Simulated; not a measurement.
Ds I, 110 electrons, occupied as [Rn] 5f14 6d10 (a chosen configuration; the ground configuration is not known). Calculated with a radial shooting solver on a logarithmic mesh with Libxc functionals: Dirac Kohn-Sham, PBEsol, spin-unpolarised, spherical densities, point nucleus.

Unscreened Slater integrals over Kohn-Sham orbitals (eV). Large and small components are both included.

integral,value
"F0(6d5/2,6d5/2)",11.944
"F2(6d5/2,6d5/2)",6.0920
"F4(6d5/2,6d5/2)",3.9882
"F0(6d5/2,6d3/2)",12.542
"F2(6d5/2,6d3/2)",6.4068
"G2(6d5/2,6d3/2)",6.3666
"G4(6d5/2,6d3/2)",4.1871
"F0(6d5/2,6p3/2)",14.257
"F2(6d5/2,6p3/2)",6.6705
"G1(6d5/2,6p3/2)",7.4541
"G3(6d5/2,6p3/2)",4.6386
"F0(6d5/2,5f7/2)",15.478
"F2(6d5/2,5f7/2)",4.1421
"F4(6d5/2,5f7/2)",1.9836
"G1(6d5/2,5f7/2)",1.3793
"G3(6d5/2,5f7/2)",1.2174
"G5(6d5/2,5f7/2)",0.97466
"F0(6d3/2,6d3/2)",13.234
"F2(6d3/2,6d3/2)",6.8452
"F0(6d3/2,6p3/2)",15.295
"F2(6d3/2,6p3/2)",7.5488
"G1(6d3/2,6p3/2)",8.9472
"G3(6d3/2,6p3/2)",5.5646
"F0(6d3/2,5f7/2)",16.856
"F2(6d3/2,5f7/2)",4.9584
"G3(6d3/2,5f7/2)",1.6031
"G5(6d3/2,5f7/2)",1.2712
"F0(6p3/2,6p3/2)",18.795
"F2(6p3/2,6p3/2)",10.267
"F0(6p3/2,5f7/2)",22.247
"F2(6p3/2,5f7/2)",8.7077
"G2(6p3/2,5f7/2)",4.0648
"G4(6p3/2,5f7/2)",3.2480
"F0(5f7/2,5f7/2)",32.152
"F2(5f7/2,5f7/2)",16.333
"F4(5f7/2,5f7/2)",10.866
"F6(5f7/2,5f7/2)",8.0659

The run behind this needed 0.23 s on one thread (processor not recorded).
